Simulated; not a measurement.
Exchange energies: the exact (Fock) value of the Kohn-Sham orbitals and density-functional approximations, in hartree. Species: Cn [Rn] 5f14 6d10 7s2; Am [Rn] 5f7 7s2. Method: non-relativistic Kohn-Sham, PBE, spin-polarised, spherical densities, point nucleus; computed with a radial shooting solver on a logarithmic mesh with Libxc functionals. Every spin shell is full or empty, so the densities are truly spherical. Functionals are evaluated on that one density, not self-consistently.

functional        Cn        Am
exact       -595.266  -454.764
LDA          -575.72   -438.79
PW86         -592.17   -452.77
OPTX         -608.65   -464.30
WC           -591.91   -452.17
EV93         -591.60   -452.28
revTPSS      -589.92   -450.74
MS2          -591.06   -451.73
Tao-Mo       -590.25   -451.03
TASK         -585.65   -446.98
MVS          -595.29   -454.95

Of two timed runs behind this, the shorter took 0.5 s of wall time and the longer 0.55 s, on one thread (processor not recorded).
